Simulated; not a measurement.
Numerical settings for the radium ion Ra+, [Rn] 7s1. All-electron calculation, scalar-relativistic Kohn-Sham, PBE, spin-unpolarised, spherical densities, finite nucleus; Fermi nuclear charge, rms radius 5.7211 fm. Program: a radial shooting solver on a logarithmic mesh with Libxc functionals. The defaults (mesh step 0.008 in ln r, mesh end at 40 bohr or more with all orbitals vanishing there, Anderson mixing 0.5 over 9 steps, residual threshold near 1e-9 with the energy settled to 1e-9 hartree or 1e-11 of itself, here a cap of 51 iterations) give E = -24962.749 hartree and 7s at -7.701 eV in 15 iterations. Run on one thread of a shared host, so times are rough (Arm Neoverse N1): 0.22 s of CPU time, 0.22 s wall, 15 iterations on 2398 mesh points. One setting is changed at a time: mesh step in ln r 0.08; mesh step in ln r 0.012; mesh step in ln r 0.003; mesh end (bohr) 2; mesh end (bohr) 12; residual threshold 1e-16; residual threshold 0.1; mixing 1; linear mixing, mixing 0.8; linear mixing, mixing 0.05; mixing history 2; iteration cap 8. Which runs fail to converge, and which converge to a wrong energy?

Answer. Not converged within the cap: mesh step in ln r 0.08; residual threshold 1e-16; linear mixing, mixing 0.05; iteration cap 8. Settled on a wrong energy, with an occupied level pushed above zero by the early mesh end: mesh end (bohr) 2 (+27.6 hartree). Apart from these: no run marked as converged misses the energy by more than 1 mhartree.
